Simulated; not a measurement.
Q: The mean radii <r> (bohr) of the occupied orbitals of an atom or ion are listed with their occupations. All-electron calculation, Dirac Kohn-Sham, SOGGA, spin-unpolarised, spherical densities, finite nucleus; Fermi nuclear charge, rms radius of each element as measured or else 0.836 A^(1/3) + 0.57 fm. Program: a radial shooting solver on a logarithmic mesh with Libxc functionals.

| orbital | occ. | <r> |
|---|---|---|
| 1s1/2 | 2 | 0.01017 |
| 2s1/2 | 2 | 0.04173 |
| 2p1/2 | 2 | 0.03253 |
| 2p3/2 | 4 | 0.04556 |
| 3s1/2 | 2 | 0.1103 |
| 3p1/2 | 2 | 0.1021 |
| 3p3/2 | 4 | 0.1253 |
| 3d3/2 | 4 | 0.1069 |
| 3d5/2 | 6 | 0.1133 |
| 4s1/2 | 2 | 0.2369 |
| 4p1/2 | 2 | 0.2324 |
| 4p3/2 | 4 | 0.2751 |
| 4d3/2 | 4 | 0.2667 |
| 4d5/2 | 6 | 0.2782 |
| 4f5/2 | 6 | 0.2577 |
| 4f7/2 | 8 | 0.2631 |
| 5s1/2 | 2 | 0.4706 |
| 5p1/2 | 2 | 0.4790 |
| 5p3/2 | 4 | 0.5641 |
| 5d3/2 | 4 | 0.5997 |
| 5d5/2 | 6 | 0.6258 |
| 6s1/2 | 2 | 0.9779 |
| 6p1/2 | 2 | 1.051 |
| 5f5/2 | 6 | 0.7448 |
| 5f7/2 | 8 | 0.7635 |
| 6p3/2 | 4 | 1.296 |
| 7s1/2 | 2 | 2.613 |
| 6d3/2 | 4 | 1.810 |
| 6d5/2 | 4 | 1.986 |

Name the element and its charge. Open shells, if any, fill j = l - 1/2 first.

A: Z = 110, darmstadtium, charge 0: Ds in [Rn] 5f14 6d8 7s2. The 1s radius gives Z: for a bare nucleus <r> = (2 gamma + 1)/(2Z) with gamma = sqrt(1 - (Z/c)^2), 0.009967 bohr for Z = 110, and screening makes it slightly larger (0.01017 here). The occupations add up to 110, and the charge is Z minus that.

The run behind this needed 0.21 s of wall time on one thread of AMD EPYC 7R43. The host was shared with other jobs.
